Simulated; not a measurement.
C₈H₁₈MoO₄⁺, that is MoO2(OtBu)2 with one electron fewer. The state is a doublet with charge 1. Geometry PBE-D4/def2-SVP, that of the neutral singlet.

```xyz
31

Mo   -0.163    0.782   -0.184
O    -0.895    1.578   -1.506
O     0.250    1.999    0.941
O     1.362   -0.143   -0.732
C     2.722    0.131   -1.152
C     3.474    0.745    0.033
C     3.312   -1.225   -1.553
C     2.671    1.093   -2.346
H     4.522    0.972   -0.247
H     2.990    1.686    0.361
H     3.486    0.043    0.891
H     3.285   -1.926   -0.695
H     4.364   -1.108   -1.879
H     2.731   -1.669   -2.385
H     2.222    2.063   -2.052
H     2.063    0.663   -3.166
H     3.692    1.289   -2.731
O    -1.352   -0.438    0.576
C    -2.676   -0.475    1.164
C    -3.682    0.013    0.116
C    -2.921   -1.941    1.537
C    -2.674    0.426    2.405
H    -4.713   -0.023    0.521
H    -3.464    1.057   -0.187
H    -3.640   -0.625   -0.790
H    -2.873   -2.582    0.635
H    -3.920   -2.060    2.002
H    -2.154   -2.290    2.256
H    -2.443    1.475    2.131
H    -1.911    0.084    3.133
H    -3.665    0.407    2.901
```

In the def2 sets Mo takes a core potential; there is no spin–orbit coupling. At PBE-D4/def2-SVP the gap within one spin of the charge 1 doublet nearly closes, so an electron or hole may be smeared out by delocalisation error.

Problem. Estimate the α-spin orbital energies around the gap (eV) with PBE-D4/def2-SVP, PBE0-D4/def2-SVP.

Solution. 
| orbital | PBE-D4/def2-SVP | PBE0-D4/def2-SVP |
| --- | --- | --- |
| HOMO−5 | -12.47 | -14.07 |
| HOMO−4 | -12.08 | -14.03 |
| HOMO−3 | -11.99 | -13.49 |
| HOMO−2 | -11.82 | -13.42 |
| HOMO−1 | -11.78 | -13.34 |
| HOMO | -11.64 | -13.16 |
| LUMO | -7.53 | -7.03 |
| LUMO+1 | -7.19 | -6.64 |
| LUMO+2 | -6.47 | -5.81 |
| LUMO+3 | -5.40 | -4.80 |
| LUMO+4 | -4.78 | -4.18 |
| LUMO+5 | -4.04 | -3.36 |
| β HOMO | -11.46 | -12.51 |
| β LUMO | -11.44 | -11.47 |

Wall-clock times with 31 atoms in the input: PBE-D4/def2-SVP single point, 48 s; PBE0-D4/def2-SVP single point, 59 s. They ran on 4 threads of Arm Neoverse V1. Launch command: `dft run in.yaml --threads 4 --pin off --events-out ev --progress --plain --max-ram 6963MiB`. Each time covers all that its run computed. The hosts were shared, and the program was a development build.
